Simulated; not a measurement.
Question: These are the eigenvalues of the occupied orbitals of an atom or ion with whole-number occupations (hartree). Method: scalar-relativistic Kohn-Sham, PBEsol, spin-polarised, spherical densities, finite nucleus; Fermi nuclear charge, rms radius of each element as measured or else 0.836 A^(1/3) + 0.57 fm; computed with a radial shooting solver on a logarithmic mesh with Libxc functionals.

1s up: -3621.123
1s down: -3621.123
2s up: -659.9989
2s down: -659.9935
2p up: -560.0796
2p down: -560.0750
3s up: -162.3299
3s down: -162.3274
3p up: -134.0617
3p down: -134.0590
3d up: -106.8980
3d down: -106.8938
4s up: -39.14615
4s down: -39.14088
4p up: -29.88449
4p down: -29.87944
4d up: -19.68966
4d down: -19.68378
4f up: -8.57472
4f down: -8.56786
5s up: -7.99408
5s down: -7.96701
5p up: -5.27196
5p down: -5.24115
5d up: -2.24160
5d down: -2.21072
6s up: -1.21662
6s down: -1.20552
6p up: -0.63610
6p down: -0.63129

Which element is it, and in what charge state? The configuration may be excited. Open shells, if any, are filled with parallel spins first.

Answer: Z = 86, radon, charge +1: Rn+ in [Xe] 4f14 5d9 6s2 6p6. The list shows which subshells hold electrons but not how many an open one holds; the 1s level, -3621.1 hartree, gives Z - s = 85.1 by -(Z - s)^2/2, which with screening and relativity narrows Z to a few neighbours, and the depths of the outer levels then fix element, charge and occupations together.

The calculation behind this needed 0.22 s of wall time on one thread (processor not recorded).
